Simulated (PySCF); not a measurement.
Isomers of C5H12FNSi.

All values: PBE0/pcSseg-1 (PySCF) at GFN2-xTB geometries, gas phase, one conformer each.

Task: Rank by HOMO–LUMO gap, highest first.
A. `[CH2:1]=[N:2][SiH2:3][C@@H:4]([CH3:5])[CH2:6][CH2:7][F:8]` with C1–N2–Si3–C4 -121°, N2–Si3–C4–C5 170°, Si3–C4–C6–C7 71°, C4–C6–C7–F8 178°
B. `[CH3:1][C@@H:2]1[CH2:3][CH2:4][C@@H:5]1[NH:6][SiH2:7][F:8]` with C4–C5–N6–Si7 161°, C5–N6–Si7–F8 -49°, C1–C2–C3–C4 -105°, C2–C3–C4–C5 -12°, C3–C4–C5–N6 135°, C1–C2–C5–C4 104°
C. `[CH3:1][CH2:2][N:3]([SiH2:4][F:5])[CH:6]1[CH2:7][CH2:8]1` with C1–C2–N3–Si4 -78°, C2–N3–Si4–F5 -162°, C2–N3–C6–C7 72°
D. `[CH3:1]/[C:2]([CH2:3][NH2:4])=[C:5](/[SiH3:6])[CH2:7][F:8]` with C1–C2–C3–N4 150°, C2–C3–N4–H 168° and -71°, C2–C5–C7–F8 -152°

Result: B (7.57 eV), C (7.28 eV), D (6.78 eV), A (6.12 eV).

Task: Rank by the lowest IAO charge on any atom, lowest value first.
A. `[CH3:1][CH2:2][N:3]([SiH2:4][F:5])[CH:6]1[CH2:7][CH2:8]1` with C1–C2–N3–Si4 -78°, C2–N3–Si4–F5 -162°, C2–N3–C6–C7 72°
B. `[CH3:1]/[C:2]([CH2:3][NH2:4])=[C:5](/[SiH3:6])[CH2:7][F:8]` with C1–C2–C3–N4 150°, C2–C3–N4–H 168° and -71°, C2–C5–C7–F8 -152°
C. `[CH3:1][C@@H:2]1[CH2:3][CH2:4][C@@H:5]1[NH:6][SiH2:7][F:8]` with C4–C5–N6–Si7 161°, C5–N6–Si7–F8 -49°, C1–C2–C3–C4 -105°, C2–C3–C4–C5 -12°, C3–C4–C5–N6 135°, C1–C2–C5–C4 104°
D. `[H]/[N:5]=[CH:4]/[C:2]([CH3:1])([CH3:3])[SiH2:6][CH2:7][F:8]` with C1–C2–C4–N5 123°, C1–C2–Si6–C7 -53°, C2–Si6–C7–F8 163°

Result: C (-0.676 e), A (-0.541 e), B (-0.521 e), D (-0.434 e).

Task: Rank by the highest Hirshfeld charge on any atom, highest value first.
A. `[CH3:1][C@@H:2]1[CH2:3][CH2:4][C@@H:5]1[NH:6][SiH2:7][F:8]` with C4–C5–N6–Si7 161°, C5–N6–Si7–F8 -49°, C1–C2–C3–C4 -105°, C2–C3–C4–C5 -12°, C3–C4–C5–N6 135°, C1–C2–C5–C4 104°
B. `[CH3:1]/[C:2]([CH2:3][NH2:4])=[C:5](/[SiH3:6])[CH2:7][F:8]` with C1–C2–C3–N4 150°, C2–C3–N4–H 168° and -71°, C2–C5–C7–F8 -152°
C. `[CH2:1]=[N:2][SiH2:3][C@@H:4]([CH3:5])[CH2:6][CH2:7][F:8]` with C1–N2–Si3–C4 -121°, N2–Si3–C4–C5 170°, Si3–C4–C6–C7 71°, C4–C6–C7–F8 178°
D. `[H]/[N:5]=[CH:4]/[C:2]([CH3:1])([CH3:3])[SiH2:6][CH2:7][F:8]` with C1–C2–C4–N5 123°, C1–C2–Si6–C7 -53°, C2–Si6–C7–F8 163°

Result: A (+0.445 e), C (+0.368 e), D (+0.306 e), B (+0.247 e).

All values together:

| SMILES | μ (D) | HOMO (eV) | LUMO (eV) | lowest IAO charge (e) | highest IAO charge (e) | lowest Hirshfeld charge (e) | highest Hirshfeld charge (e) |
| --- | --- | --- | --- | --- | --- | --- | --- |
| [H]/N=C/C(C)(C)[SiH2]CF | 4.48 | -7.75 | -0.45 | -0.434 (N) | +0.744 (Si) | -0.174 (N) | +0.306 (Si) |
| C/C(CN)=C(/[SiH3])CF | 4.82 | -6.92 | -0.14 | -0.521 (N) | +0.607 (Si) | -0.161 (N) | +0.247 (Si) |
| C[C@@H]1CC[C@@H]1N[SiH2]F | 2.36 | -6.90 | 0.67 | -0.676 (N) | +1.190 (Si) | -0.238 (N) | +0.445 (Si) |
| CCN([SiH2]F)C1CC1 | 2.22 | -6.67 | 0.61 | -0.541 (F) | +1.184 (Si) | -0.198 (F) | +0.441 (Si) |
| C=N[SiH2][C@@H](C)CCF | 3.28 | -7.10 | -0.98 | -0.519 (N) | +0.868 (Si) | -0.211 (N) | +0.368 (Si) |

Conformers: `[H]/[N:5]=[CH:4]/[C:2]([CH3:1])([CH3:3])[SiH2:6][CH2:7][F:8]` with C1–C2–C4–N5 123°, C1–C2–Si6–C7 -53°, C2–Si6–C7–F8 163°; `[CH3:1]/[C:2]([CH2:3][NH2:4])=[C:5](/[SiH3:6])[CH2:7][F:8]` with C1–C2–C3–N4 150°, C2–C3–N4–H 168° and -71°, C2–C5–C7–F8 -152°; `[CH3:1][C@@H:2]1[CH2:3][CH2:4][C@@H:5]1[NH:6][SiH2:7][F:8]` with C4–C5–N6–Si7 161°, C5–N6–Si7–F8 -49°, C1–C2–C3–C4 -105°, C2–C3–C4–C5 -12°, C3–C4–C5–N6 135°, C1–C2–C5–C4 104°; `[CH3:1][CH2:2][N:3]([SiH2:4][F:5])[CH:6]1[CH2:7][CH2:8]1` with C1–C2–N3–Si4 -78°, C2–N3–Si4–F5 -162°, C2–N3–C6–C7 72°; `[CH2:1]=[N:2][SiH2:3][C@@H:4]([CH3:5])[CH2:6][CH2:7][F:8]` with C1–N2–Si3–C4 -121°, N2–Si3–C4–C5 170°, Si3–C4–C6–C7 71°, C4–C6–C7–F8 178°.

Time and hardware: 5 timed runs behind this (PBE0/pcSseg-1 NMR shielding; inputs of 20 atoms) needed 40 to 85 s of wall time each (median 68 s), on one thread of various Arm Neoverse processors. The hosts were shared, so the times are rough.
